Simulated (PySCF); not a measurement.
Isomers of C5H9NO2, one GFN2-xTB conformer each. Single-point energies are computed at PBE0/pcSseg-1 (PySCF, gas phase, no added dispersion term), electronic only.

Problem. Rank them by PBE0/pcSseg-1 energy, lowest first (kcal/mol).
A. `[CH3:1][CH2:2][N:3]([CH3:4])[C:5](=[O:6])[CH:7]=[O:8]` with C1–C2–N3–C4 -86°, C2–N3–C5–O6 -178°, N3–C5–C7–O8 -26°
B. `[CH3:1][O:2][C@H:3]([CH2:4][OH:5])[CH2:6][C:7]#[N:8]` with C1–O2–C3–C4 -157°, O2–C3–C4–O5 -60°, C3–C4–O5–H 55°, O2–C3–C6–C7 -163°
C. `[CH3:1][C@@H:2]([CH2:3][CH:4]=[O:5])[C:6]([NH2:7])=[O:8]` with C1–C2–C3–C4 -164°, C2–C3–C4–O5 2°, C1–C2–C6–N7 144°, C2–C6–N7–H 16° and 174°
D. `[CH3:1][NH:2][C:3](=[O:4])[C@@H:5]([CH3:6])[CH:7]=[O:8]` with C1–N2–C3–O4 -5°, N2–C3–C5–C6 176°, C3–C5–C7–O8 68°
E. `[O:1]=[CH:2][N:3]1[CH2:4][CH2:5][O:6][CH2:7][CH2:8]1` with O1–C2–N3–C4 5°, C2–N3–C4–C5 117°, N3–C4–C5–O6 55°, C4–C5–O6–C7 -60°, C5–O6–C7–C8 60°

Solution. C (0.0), D (5.7), E (13.1), A (17.0), B (38.0).

As drawn, the lowest has a C=O bond, an N–H bond and a C(=O)–N unit, which the highest lacks; the highest has a C≡N group and an O–H bond, which the lowest lacks. GFN2-xTB itself gives, in the same order: 15.7, 14.2, 0.0, 20.1, 41.7. GFN2-xTB puts O=CN1CCOCC1 lowest instead; measured from each level's own lowest isomer, the values differ by up to 15.7 kcal/mol (C[C@@H](CC=O)C(N)=O: 15.7 against 0.0).

Problem. Which frontier levels, dipoles and rotational constants go with these structures?

Solution. 
```
             SMILES  HOMO (eV, PBE0/pcSseg-1)  LUMO (eV)  dipole (D)     A, B, C (MHz)
C[C@@H](CC=O)C(N)=O                     -7.26      -1.02        2.69  2725, 1762, 1281
CNC(=O)[C@@H](C)C=O                     -7.47      -1.31        1.39  2707, 1774, 1150
        O=CN1CCOCC1                     -6.93       0.67        3.04  4142, 1600, 1295
     CCN(C)C(=O)C=O                     -7.30      -2.05        3.01  2347, 2179, 1238
    CO[C@H](CO)CC#N                     -7.98       0.72        4.64  2512, 1492, 1051
```

Time and hardware: 5 timed runs behind this (PBE0/pcSseg-1 NMR shielding; inputs of 17 atoms) took 24 to 27 s of wall time each (median 24 s), on one thread of Arm Neoverse V1 (where recorded). Some hosts were shared with other jobs.
